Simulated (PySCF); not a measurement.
Unknown compound

Molecular formula: C$_{7}$H$_{4}$N$_{2}$. Simulated spectra:

$^{1}$H NMR (400 MHz, computed): δ 8.11 (d, 1H), 7.77 (d, 1H), 5.81 (s, 1H), 1.53 (s, 1H).

$^{13}$C{$^{1}$H} NMR (computed): δ 162.6 (CH2), 116.1 (C), 79.7 (C), 77.7 (CH), 72.8 (C), 71.2 (C), 49.2 (CH).

A single conformation, non-relativistic, gas phase. Geometry from GFN2-xTB; PBE0/pcSseg-1 with gauge-including orbitals; PySCF.

Shifts are taken against calculated references (same method and geometry level): $^{1}$H, $^{13}$C against TMS.

Problem. Which of these isomers gave the spectra?
A. CC#C/C(C#N)=C\C#N
B. C#Cn1cccc1C#N
C. N#CC#Cc1cc[nH]c1
D. N#CC1=CC=C(C#N)C1
E. C#CC#C[C@@H](C#N)N=C

Solution. E. 

- Rings plus π bonds: 7 (no ring in the answer).
- 7 carbon signals for 7 carbons: no two carbons are equivalent.
- Carbon types of the structure: 4 × C, 2 × CH, 1 × CH2, which accounts for all hydrogens.
- δC 162.6: C=N carbon.
- δC 116.1: nitrile carbon; this is the usual window of a C≡N carbon, which has no attached hydrogen.
- δC 79.7, 72.8, 71.2: alkyne carbon; sp carbons lie upfield of alkene carbons because the cylindrical π system leaves one tensor component strongly shielded.
- δC 77.7: terminal alkyne carbon; sp carbons lie upfield of alkene carbons because the cylindrical π system leaves one tensor component strongly shielded.
- δH 5.81: hydrogen on an sp3 CH bonded to N, α to a nitrile; its carbon carries N, an electronegative neighbour.

The others: N#CC#Cc1cc[nH]c1 would give 3 signals for carbon-bound and other non-exchanging H, not 4; N#CC1=CC=C(C#N)C1 would give 4 carbon signals, not 7; C#Cn1cccc1C#N has carbons computed at 133.4, 130.0, 117.6, 116.9, 114.1, 76.9, 68.4, with a different DEPT pattern; CC#C/C(C#N)=C\C#N would give 2 signals for carbon-bound and other non-exchanging H, not 4.

Shifts are as computed. Against solution values, carbons near 30 ppm lie about +3 ppm off and those near 130 ppm about +5 ppm. Of 1211 compounds with measured shifts, 218 miss one by over three times the rms of a fit or turn the order of signals round; such compounds aren't used in these exercises. No couplings were computed; multiplicities are counted from neighbouring protons, with m where these are inequivalent, close in shift, in a saturated or five-membered ring or joined by F or P, and br s for small geminal =CH2 splittings.

Timing: 5 timed runs behind this (PBE0/pcSseg-1 NMR shielding; inputs of 13 atoms) took 27 to 48 s of wall time each (median 38 s), on one thread of Arm Neoverse N1 or Arm Neoverse V1 (where recorded). Some hosts were shared with other jobs, which can slow a run.
